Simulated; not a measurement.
All-electron atom: Rf II in [Rn] 5f14 6d1 7s2. Calculated with a radial shooting solver on a logarithmic mesh with Libxc functionals: Dirac Kohn-Sham, PBE, spin-unpolarised, spherical densities, point nucleus; open shells fill j = l - 1/2 first.

Spin-orbit splittings of the eigenvalues, e(l+1/2) - e(l-1/2), with zeta = 2 splitting/(2l+1) and mean radii in bohr:

shell,occ.,splitting (eV),zeta (eV),<r> j=l-1/2,<r> j=l+1/2
2p,6,7211,4807,0.03659,0.04864
3p,6,1714,1143,0.1129,0.1344
3d,10,317.4,126.9,0.1151,0.1211
4p,6,473.5,315.7,0.2574,0.2977
4d,10,81.64,32.66,0.2904,0.3016
4f,14,23.20,6.628,0.2827,0.2880
5p,6,126.8,84.56,0.5389,0.6224
5d,10,18.45,7.382,0.6733,0.7009
5f,14,2.982,0.8521,0.9284,0.9583
6p,6,20.56,13.71,1.259,1.533
6d,1,1.094,0.4375,2.366,2.545

The calculation behind this took 0.33 s on one thread (processor not recorded).
